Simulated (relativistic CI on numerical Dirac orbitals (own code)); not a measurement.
Radial Dirac CI calculation of Fr LXXXIII.

Command:

```sh
python run_levels.py task.json out
```

Input:

```
atom Fr  Z=87  charge=82  electrons=5
nucleus A=223  rms_radius_fm=5.6951
hamiltonian dirac-coulomb  breit=on  qed=on  c_scale=1
orbitals kli  potential=per-configuration
slater_scale 0.5
correlation none
mixing on
grid step=0.0125 r_max=2
scf mixing=0.4 start=green max_iterations=150 tolerance=2e-08 node_fill=0.05
configurations
  [He] 2s2 2p
  [He] 2s 2p2
  [He] 2p3
  [He] 2s2 3s
  [He] 2p2 3s
end
```

Output:

```
SCF 1: [He] 2s2 2p
 iter      energy (Ha)   residual   last orbital (Ha)
    1    -11500.015291   2.22e+00   -963.18579
    2    -11501.695584   1.33e+00   -937.58373
    3    -11502.649429   1.11e-02   -900.00553
    4    -11502.649085   2.19e-04   -900.07208
    5    -11502.649077   2.62e-05   -900.06577
    6    -11502.649078   2.01e-07   -900.06575
    7    -11502.649078   3.66e-09   -900.06575
SCF 2: [He] 2s 2p2
 iter      energy (Ha)   residual   last orbital (Ha)
    1    -11410.062464   2.29e+00   -963.18579
    2    -11411.928591   1.37e+00   -936.80372
    3    -11412.982984   1.08e-02   -898.18508
    4    -11412.982721   3.49e-04   -898.23759
    5    -11412.982717   8.73e-06   -898.22665
    6    -11412.982717   1.71e-07   -898.22679
    7    -11412.982717   3.97e-09   -898.22678
SCF 3: [He] 2p3
 iter      energy (Ha)   residual   last orbital (Ha)
    1    -11317.376203   2.36e+00   -963.18579
    2    -11319.483605   1.41e+00   -936.02737
    3    -11320.659248   1.16e-02   -896.36034
    4    -11320.659266   4.60e-04   -896.41125
    5    -11320.659267   7.77e-06   -896.39691
    6    -11320.659267   2.41e-07   -896.39708
    7    -11320.659267   4.48e-09   -896.39707
SCF 4: [He] 2s2 3s
 iter      energy (Ha)   residual   last orbital (Ha)
    1    -10999.755823   1.94e+00   -464.21637
    2    -11001.010178   1.16e+00   -453.48229
    3    -11001.733606   5.86e-03   -437.87461
    4    -11001.733398   3.17e-04   -437.83651
    5    -11001.733392   2.41e-06   -437.82996
    6    -11001.733392   1.09e-07   -437.82995
    7    -11001.733392   2.43e-09   -437.82995
SCF 5: [He] 2p2 3s
 iter      energy (Ha)   residual   last orbital (Ha)
    1    -10820.126742   2.28e+00   -464.21637
    2    -10821.726885   1.36e+00   -453.15547
    3    -10822.582344   8.96e-03   -437.12216
    4    -10822.582945   4.33e-04   -437.06386
    5    -10822.582937   9.66e-06   -437.05565
    6    -10822.582937   2.75e-07   -437.05565
    7    -10822.582937   1.85e-08   -437.05564
orbital energies (Ha): 1s -4122.2923  2s -1029.4283  2p1/2 -1017.5909  2p3/2 -900.0657
configuration averages (Ha): Dirac-Coulomb, Breit, QED
  2s2 2p                      -11502.649078   13.663399   18.998471
  2s 2p2                      -11412.982717   13.778971   17.835616
  2p3                         -11320.659267   14.111916   16.671026
  2s2 3s                      -11001.733392   12.621607   19.157425
  2p2 3s                      -10822.582937   12.920251   16.813461
levels: no., configuration, term, J, E (cm-1), weight
   1 2s2 2p                 2P*  1/2              0.0  1.00
   2 2s 2p2                 4P   1/2        2888152.8  0.46
   3 2s2 2p                 2P*  3/2       25192277.8  1.00
   4 2s 2p2                 4P   3/2       27568453.1  0.88
   5 2s 2p2                 2D   5/2       27668951.6  0.66
   6 2s 2p2                 2D   3/2       28099161.5  0.59
   7 2s 2p2                 2P   1/2       28129421.2  0.67
   8 2p3                    2P*  3/2       31320934.3  0.49
   9 2s 2p2                 4P   5/2       52784363.2  0.66
  10 2s 2p2                 2P   3/2       53375028.7  0.57
  11 2s 2p2                 2S   1/2       53417343.4  0.67
  12 2p3                    4S*  3/2       56190107.1  0.56
  13 2p3                    2D*  5/2       56210667.0  1.00
  14 2p3                    2P*  1/2       56602468.5  1.00
lowest total energy -11546.579519 Ha
end: converged
```

Against the reference input this run has: Slater scale 0.5. The reference run ends at -11546.632742 Ha with Breit and QED terms.
